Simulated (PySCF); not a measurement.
Hf(C5H4I)Cl3: 2 charge schemes on one density

Compound: Hf(C5H4I)Cl3, C₅H₄Cl₃HfI (singlet state).
Geometry (PBE0-D3(BJ)/def2-SVP, Å), atoms numbered from 1 in this order:
```xyz
14
C5H4Cl3HfI angstrom
Hf     0.074    0.036   -1.354
C      0.515   -0.961    0.892
I      1.582   -2.743    0.967
C     -0.894   -0.847    0.778
C     -1.203    0.533    0.734
C      0.009    1.263    0.821
C      1.077    0.341    0.918
H     -1.598   -1.675    0.721
H     -2.200    0.959    0.628
H      0.103    2.348    0.794
H      2.138    0.577    0.988
Cl     2.297    0.052   -2.127
Cl    -0.949    1.895   -2.365
Cl    -0.970   -1.820   -2.354
```

Density: PBE0/pcSseg-1 (def2-TZVP on Hf, def2-TZVP on I) (PySCF); schemes: Mulliken and ESP-fitted. Isolated species at its PBE0-D3(BJ)/def2-SVP geometry, gas phase. Atoms past krypton carry effective core potentials; spin–orbit coupling is left out.

**Question.** Give the atomic charges in each scheme.

**Answer.** In e:

| atom | environment | Mulliken | ESP-fitted |
| --- | --- | --- | --- |
| Hf1 | hafnium bonded to 5 C and 3 Cl | +0.894 | +0.524 |
| C2 | carbon bonded to 2 C, Hf and I | -0.256 | -0.450 |
| I3 | iodine bonded to C | +0.046 | +0.124 |
| C4 | carbon bonded to 2 C, Hf and H | -0.038 | +0.130 |
| C5 | carbon bonded to 2 C, Hf and H | -0.086 | -0.170 |
| C6 | carbon bonded to 2 C, Hf and H | -0.085 | -0.207 |
| C7 | carbon bonded to 2 C, Hf and H | -0.040 | +0.164 |
| H8 | hydrogen on C4 | +0.116 | +0.106 |
| H9 | hydrogen on C5 | +0.127 | +0.161 |
| H10 | hydrogen on C6 | +0.127 | +0.170 |
| H11 | hydrogen on C7 | +0.116 | +0.095 |
| Cl12 | chlorine bonded to Hf | -0.307 | -0.216 |
| Cl13 | chlorine bonded to Hf | -0.308 | -0.215 |
| Cl14 | chlorine bonded to Hf | -0.305 | -0.216 |

Mean size of the charges over all atoms: ESP-fitted 0.211 e, Mulliken 0.204 e. Each set sums to the total charge, 0, to within 0.001 e. The ESP scheme fits charges at the nuclei, held to the total charge, to the electrostatic potential on points at 1.4 to 2.0 times the van der Waals radii.

Lowest charge. The schemes don't all agree: Mulliken Cl13 (-0.308); ESP-fitted C2 (-0.450).

Highest charge. All schemes agree: Mulliken Hf1 (+0.894); ESP-fitted Hf1 (+0.524).

**Question.** Sum the charges by element, for elements with more than one atom.

**Answer.** 
```json
{"element": "C", "atoms": "5", "Mulliken": "-0.505", "ESP-fitted": "-0.533"}
{"element": "H", "atoms": "4", "Mulliken": "+0.485", "ESP-fitted": "+0.532"}
{"element": "Cl", "atoms": "3", "Mulliken": "-0.920", "ESP-fitted": "-0.647"}
```

**Question.** How many electrons does the ESP-fitted scheme count on Cl12?

**Answer.** Z − q = 17 − (-0.216) = 17.216.

The PySCF run behind this (14 atoms in its input) needed 76 s on one thread of Intel Xeon 6975P-C, with a peak memory of 1.6 GiB. The host was shared, so the time is rough.
